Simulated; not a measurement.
Values are calculated unless marked as measured or tabulated.
Sg, 106 electrons, occupied as [Rn] 5f14 6d4 7s2. Level of theory: Dirac Kohn-Sham, PBE, spin-unpolarised, spherical densities, point nucleus; open shells fill j = l - 1/2 first (a radial shooting solver on a logarithmic mesh with Libxc functionals).

Spin-orbit splittings of the eigenvalues, e(l+1/2) - e(l-1/2), with zeta = 2 splitting/(2l+1) and mean radii in bohr:

shell	occ.	splitting (eV)	zeta (eV)	<r> j=l-1/2	<r> j=l+1/2
2p	6	7996	5331	0.03519	0.04757
3p	6	1910	1273	0.1092	0.1313
3d	10	346.7	138.7	0.1122	0.1184
4p	6	531.8	354.6	0.2487	0.2898
4d	10	90.26	36.10	0.2821	0.2934
4f	14	25.90	7.399	0.2738	0.2791
5p	6	144.9	96.62	0.5179	0.6019
5d	10	20.96	8.386	0.6471	0.6741
5f	14	3.690	1.054	0.8543	0.8788
6p	6	25.01	16.67	1.184	1.451
6d	4	1.302	0.5207	2.290	2.556

The calculation behind this needed 0.26 s of wall time on one thread (processor not recorded).
